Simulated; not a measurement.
`C[Si](F)(P)Cl` + H₂S → `PS` + `C[SiH](F)Cl`  (cleavage of the P–Si bond)

Isolated molecules relaxed with PBE0-D4/def2-TZVP; ΔE leaves out vibrations. CCSD(T)/CBS adds triple-zeta CCSD(T) − MP2 to the extrapolated MP2 energy (def2 sets, frozen cores). This one scheme is used for every species. Functionals use def2-TZVPP. Each species was taken in one conformer, which may not be the lowest.

`C[Si](F)(P)Cl`:

```xyz
10

C    -1.348    0.601   -0.428
Si    0.317    0.332    0.325
F     1.378    1.231   -0.463
P     0.930   -1.821    0.364
Cl    0.322    0.996    2.266
H    -1.608    1.661   -0.395
H    -1.353    0.274   -1.471
H    -2.109    0.039    0.117
H     1.205   -1.824   -1.032
H     2.265   -1.489    0.718
```

H₂S:

```xyz
3

S     0.218   -0.580   -0.014
H    -0.733    0.038    0.702
H     0.515    0.542   -0.687
```

`PS`:

Cartesian coordinates in Å:
```
P -0.650 -0.178 -0.434
S 0.923 0.148 0.943
H 0.146 -0.623 -1.522
H -0.731 1.146 -0.938
H 0.311 -0.493 1.950
```

`C[SiH](F)Cl`:

Cartesian coordinates in Å:
```
C -0.214 0.624 0.767
Si 0.294 -0.501 -0.602
F 0.570 -1.957 -0.017
Cl -1.211 -0.664 -1.979
H 0.581 0.694 1.514
H -0.416 1.626 0.381
H -1.118 0.252 1.253
H 1.514 -0.074 -1.317
```

```csv
level,ΔE (kJ/mol)
PBE-D4,21.5
BLYP-D4,17.4
r2SCAN0-D4,18.4
BHLYP-D4,15.2
ωB97M-V,17.0
r2SCANh,17.5
LC-ωPBE,18.2
MP2/CBS(def2),16.0
```

Q: What does CCSD(T)/CBS give? (An estimate is asked.)

A: The calculation gave: +17.7 kJ/mol. The listed levels differ from it by 3.8, -0.3, 0.7, -2.5, -0.7, -0.2, 0.5, -1.7 kJ/mol.

Largest T1 diagnostic among the species: 0.012.

In def2-TZVPP, CCSD(T) changes the Hartree–Fock value by +17.2 kJ/mol (the triples alone add +2.0 kJ/mol) and MP2 changes it by +15.6 kJ/mol. At CCSD(T), def2-SVP lies +9.2 kJ/mol from the extrapolated value and def2-TZVPP +2.2 kJ/mol. The D4 term adds +7.4 kJ/mol with B3LYP and +4.4 kJ/mol with PBE0; it sums over pairs of atoms, weighted by their polarisabilities, and B3LYP, whose exchange is more repulsive, gets the larger term.

CCSD(T)/CBS has its own doubt, a few kJ/mol and more with outer-core shells, so smaller differences from it don't rank the levels.

B3LYP here is the variant with VWN-RPA as its local correlation; programs differ in this.

Wall-clock times of runs on species here (3 to 10 atoms): CCSD(T)/def2-SVP single point (4 runs), 0.15 to 4.9 s each; PBE0-D4/def2-TZVPP single point (4 runs), 0.25 to 4.6 s each; LC-wPBE/def2-TZVPP single point (2 runs), 1.1 to 3.3 s each; B97M-V/def2-TZVPP single point (4 runs), 0.55 to 12 s each; PBE0-D4/def2-TZVP relaxation (4 runs), 0.6 to 39 s each; PBE0-D4/def2-TZVP vibrational analysis (4 runs), 2.9 s to 2.9 min each. They ran on 2 to 4 threads of Arm Neoverse V1 (where recorded). Some hosts were shared, and the program was a development build.
